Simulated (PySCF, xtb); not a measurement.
Al(F)2(OH)(HOMe) (CH5AlF2O2), SMILES CO.[OH][Al]([F])[F] (of its parts, which are bonded in the computed structure), neutral, multiplicity 1. Other conformers were not sampled.

Harmonic wavenumbers (cm⁻¹) from GFN2-xTB in xtb at its own minimum, in rising order: 34, 74, 82, 158, 174, 220, 240, 254, 275, 356, 385, 412, 633, 804, 896, 1019, 1066, 1136, 1257, 1406, 1458, 1461, 2987, 2991, 3048, 3541, 3839.

### Question
What does PBE-D3(BJ)/def2-SVP (PySCF) give at its own minimum? (The exact figures need the calculation; the answer reports its results.)

### Answer
66, 88, 122, 165, 181, 238, 259, 266, 311, 457, 601, 673, 722, 879, 897, 1023, 1080, 1139, 1294, 1413, 1421, 1427, 2989, 3091, 3122, 3500, 3843. Paired by order, the mean absolute difference is 48 cm⁻¹ and the zero-point energies are 43.2 and 44.7 kcal/mol.
